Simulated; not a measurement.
All-electron atom: the actinium ion Ac+ in [Rn] 7s2. All-electron calculation, non-relativistic Kohn-Sham, exchange-only B88, spin-polarised, spherical densities, point nucleus; relativity is left out, which matters for an element this heavy. Program: a radial shooting solver on a logarithmic mesh with Libxc functionals. Some entries of the table are withheld. Estimate them.

orbital,occ.,eigenvalue (hartree),<r> (bohr),<1/r> (bohr^-1)
1s,2,-3445.749,0.01699,88.44
2s,2,-593.1879,0.07122,(1)
2p,6,(2),(3),20.98
3s,2,-147.6210,0.1779,8.215
3p,6,-137.9176,(4),8.178
3d,10,-119.7858,0.1465,8.125
4s,2,-36.42872,0.3823,3.689
4p,6,-32.01467,0.3825,3.611
4d,10,-23.80470,0.3806,3.453
4f,14,-12.49498,0.3720,3.198
5s,2,-7.94909,0.8025,(5)
5p,6,-6.29740,0.8413,1.588
5d,10,-3.45127,0.9517,1.380
6s,2,-1.42160,1.790,0.7194
6p,6,-0.96607,(6),0.6362
7s,2,-0.28618,4.376,0.2847

Answer. 
(1) 2s <1/r> (bohr^-1): 20.94
(2) 2p eigenvalue (hartree): -573.1929
(3) 2p <r> (bohr): 0.06008
(4) 3p <r> (bohr): 0.1688
(5) 5s <1/r> (bohr^-1): 1.680
(6) 6p <r> (bohr): 2.012

Run time: the calculation behind this took 0.45 s of wall time on one thread (processor not recorded).
